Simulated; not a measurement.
Compare A (`C[SiH]1[CH2][SnH2]1`) with its isomer B (`C1[CH2][SnH2][SiH2]1`).

Gas-phase electronic energies from the program, PBE0-D4/def2-TZVP geometries. CCSD(T)/CBS adds triple-zeta CCSD(T) − MP2 to the extrapolated MP2 energy (def2 sets, frozen cores). Functionals use def2-TZVPP. B3LYP here is the variant with VWN-RPA as its local correlation; programs differ in this. def2 core potentials past Kr. For Sn outer-core shells are correlated without core-valence functions, which leaves a few kJ/mol of doubt a bond.

Q: Which is lower in electronic energy at CCSD(T)/CBS, and by how much? (An estimate is asked.)

A: Computed: B, by 10.2 kJ/mol.

Q: Give E(B) − E(A) in kJ/mol with CCSD(T)/def2-TZVPP, PBE0-D4, B2PLYP, B3LYP-D4, HF/def2-TZVPP, r2SCAN-D4, PBE-D4. (Estimate.)

A: Computed: CCSD(T)/def2-TZVPP -12.4, PBE0-D4 -10.7, B2PLYP -6.9, B3LYP-D4 -8.5, HF/def2-TZVPP -17.5, r2SCAN-D4 -1.6, PBE-D4 -6.8. None reverses the order clearly.

Largest T1 diagnostic: 0.013.

From PBE to PBE0 (25 % exact exchange), in def2-TZVPP and without D4, E(B) − E(A) moves by −4.4 kJ/mol. In def2-TZVPP, CCSD(T) changes the Hartree–Fock value by +5.0 kJ/mol (the triples alone add +1.8 kJ/mol) and MP2 changes it by +8.3 kJ/mol.

Wall times of runs on species here (12 atoms): PBE-D4/def2-TZVPP single point (2 runs), 3 to 3.2 s each; B3LYP-D4/def2-TZVPP single point (2 runs), 5.5 to 6.5 s each; r2SCAN-D4/def2-TZVPP single point (2 runs), 6 to 6.5 s each; CCSD(T)/def2-TZVPP single point (2 runs), 4.1 to 4.5 min each. They ran on 4 threads of Arm Neoverse V1. The hosts were shared, and the program was a development build.
